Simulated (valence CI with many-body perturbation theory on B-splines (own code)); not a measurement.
Values are calculated unless marked as measured or tabulated.
## Sensitivity of CI+MBPT for Rf⁶⁴⁺

Method: valence CI with perturbative core correlation (CI+MBPT): four valence electrons over a frozen Dirac-Fock core [Kr], radial functions for each j: 6 s, 6 p, 5 d, 5 f, 1 g, with the one-electron correlation potential Σ1 (screened to all orders), the two-electron term Σ2, the three-electron term Σ3, Breit, model QED; selected single and double excitations, second order for the rest, scaled by the run's own slope (own B-spline code, finite nucleus).

No measured spectrum was set against this ion. As an estimate, large intervals hold to a few tenths of a per cent, small ones and those within an open d or f shell to about a per cent. The list stops below the first excitations out of the core. Only levels of the ground parity were solved; by the run's estimate the other parity begins above the list, which can be wrong where configurations are misplaced.

The reference run has the lowest level (4d3/2^4) J=0 and an ionisation energy of 4490.71 eV. Its largest variational space holds 8038 state functions.

Levels are named by their leading jj configuration (3d3/2^4 stands for four electrons in 3d with j = 3/2), which in mixed levels can hold well under half, so a name can repeat and another be missing. Letters in brackets count levels of one name in rising energy.

Changed runs:
A. natural orbitals for correlation on → off
B. factor on the speed of light 1 → 10; QED terms on → off
C. scale of Σ2 1 → 0.8; cutoff of virtual states (hartree) 21632 → 7710
D. scale of Σ1 1 → 0 (bad on purpose)

Excitation energies of the reference run in cm⁻¹, and shifts in cm⁻¹:

| Level | Reference | A | C | D |
| --- | --- | --- | --- | --- |
| (4d3/2^3 4d5/2) J=1 | 832640 | -506 | -395 | -1990 |
| (4d3/2^3 4d5/2) J=4 | 897031 | -299 | +270 | -1996 |
| (4d3/2^3 4d5/2) J=2 | 916803 | -68 | +123 | -2005 |
| (4d3/2^3 4d5/2) J=3 | 931006 | -63 | +347 | -2008 |
| (4d3/2^2 4d5/2^2) J=2 | 1706540 | -706 | -665 | -3969 |
| (4d3/2^2 4d5/2^2) J=0 | 1710940 | -691 | -931 | -3979 |
| (4d3/2^2 4d5/2^2) J=4 [a] | 1729090 | -740 | -315 | -3983 |
| (4d3/2^2 4d5/2^2) J=3 [a] | 1736850 | -670 | -315 | -3987 |
| (4d3/2^2 4d5/2^2) J=5 | 1756580 | -676 | +116 | -3983 |
| (4d3/2^2 4d5/2^2) J=6 | 1774770 | -664 | +410 | -3988 |
| (4d3/2^2 4d5/2^2) J=1 | 1784440 | -302 | -312 | -3993 |
| (4d3/2^2 4d5/2^2) J=3 [b] | 1794510 | -306 | -24 | -3984 |
| Ionisation energy (eV) | 4490.71 | -0.19 | -0.61 | -3.22 |

Run B ends with another lowest level, (4d3/2^2 4d5/2^2) J=0, and an ionisation energy of 4393.21 eV.

Time and hardware: 5 timed runs behind this needed 31 to 35 s of wall time each (median 32 s), on one thread of Arm Neoverse V2. The hosts were shared with other jobs, which can slow a run.
